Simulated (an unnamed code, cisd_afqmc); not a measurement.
System: SiH$_{3}$F, charge 0, singlet.
wB97X-D3(BJ)/def2-SVP geometry:
```xyz
5

Si    -0.3933    -0.0429    -0.3465
F      0.9468     0.3431     0.5088
H     -1.1346    -1.0867     0.7300
H     -1.6490    -0.0134     0.5028
H     -0.2323    -1.3877    -0.9600
```
Charge 0, spin multiplicity 1.

Total energies in cc-pV(T+d)Z, 14 correlated electrons, 6 frozen orbitals. Open shells are spin-unrestricted; no spin-orbit coupling. Correlated methods leave the cores frozen. No relativity. AFQMC is phaseless with a CISD trial state; ± is one standard error, without the phaseless bias. Outlying blocks are dropped, and bars are widened where a walk drifts. Over all cases where full CI ran beside it in this data, AFQMC minus full CI had a median of +0.1 mEh and passed +0.4 mEh in a tenth of the cases. UCISD starts from a broken-symmetry determinant. The restricted determinant of H3FSi (saddle point or complex, singlet) is unstable towards broken spin symmetry in at least one set run.

```
method          program         energy (Eh)  minus AFQMC/CISD (mEh)
-----------  ----------  ------------------  ----------------------
HF              unnamed          -390.08785             446.5 ± 0.3
MP2             unnamed          -390.49639              38.0 ± 0.3
CCSD            unnamed          -390.51890              15.5 ± 0.3
CCSD(T)         unnamed          -390.53332               1.1 ± 0.3
UCCSD(T)        unnamed          -390.53292               1.4 ± 0.3
AFQMC/CISD   cisd_afqmc  -390.5344 ± 0.0003                     0.0
AFQMC/UCISD  cisd_afqmc  -390.5345 ± 0.0004              -0.1 ± 0.5
```

The unnamed code is a quantum-chemistry and plane-wave program.
